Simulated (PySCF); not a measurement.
Constitutional and geometric isomers with formula CH6Si3. Gas-phase values, no solvent. One relaxed conformer stands for each flexible species; it need not be the lowest. Strings in code marks are SMILES.

The HOMO–LUMO gap from two functionals at the same geometries (PBE0-D3(BJ)/def2-TZVP), both in PySCF: PBE-D3(BJ)/def2-TZVP and ωB97X-D3(BJ)/def2-TZVP. 

```csv
species,PBE-D3(BJ)/def2-TZVP (eV),ωB97X-D3(BJ)/def2-TZVP (eV)
`[SiH]1[SiH2]C[SiH]=1`,2.76,8.16
`C1=[SiH][SiH2][SiH2]1`,3.42,9.34
`[SiH2]=C=[SiH][SiH3]`,3.03,8.83
`[SiH2]1[Si](=C)[SiH2]1`,2.69,8.45
`C[SiH]1[SiH]=[SiH]1`,2.81,8.26
`C[Si]1=[SiH][SiH2]1`,2.95,8.44
`[SiH2]1[SiH2]C1=[SiH2]`,2.82,8.69
`C([SiH]=[SiH2])=[SiH2]` (Si–C–Si–Si torsion 48°),1.75,6.89
```

Over these rows, drawn at random from the members with no instability flagged (it was tested for open shells, ions and some series alone), PBE minus ωB97X-D3(BJ): mean -5.61 eV, from -5.91 eV to -5.14 eV.
